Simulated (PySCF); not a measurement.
Numbering as in the mapped SMILES `[SiH3:1][S:2][GaH2:3]` (H(Xn): hydrogen on atom n).

Geometry: PBE0-D3(BJ)/def2-SVP; GIAO absolute shieldings from PySCF 2.14.0 with density-fitted response routines, gas phase, non-relativistic, averaged over equivalent atoms.

At PBE0/pcSseg-1 (114 basis functions, 8 s wall time on 1 thread of an Arm Neoverse V2, shared host):
```json
{"atoms": "Si1", "σ (ppm)": "399.7"}
{"atoms": "S2", "σ (ppm)": "675.3"}
{"atoms": "Ga3", "σ (ppm)": "1176.8"}
{"atoms": "H(Ga3)", "σ (ppm)": "25.11"}
{"atoms": "H(Si1)", "σ (ppm)": "26.42"}
```

Question: Estimate the result of repeating the calculation with WP04/pcSseg-2.

Answer: 
| atoms | σ at WP04/pcSseg-2 | change |
| --- | --- | --- |
| Si1 | 373.2 | -26.5 |
| S2 | 632.3 | -43.0 |
| Ga3 | 1215.0 | +38.2 |
| H(Ga3) | 26.09 | +0.98 |
| H(Si1) | 27.40 | +0.98 |

The largest change is at S2 (sulfur bonded to Ga, Si). Cost: 219 basis functions, 22 s wall time on 1 thread of an Arm Neoverse V2, shared host.

Relativistic effects, spin–orbit coupling among them, are left out; they matter for Ga and for the light atoms bonded to it.
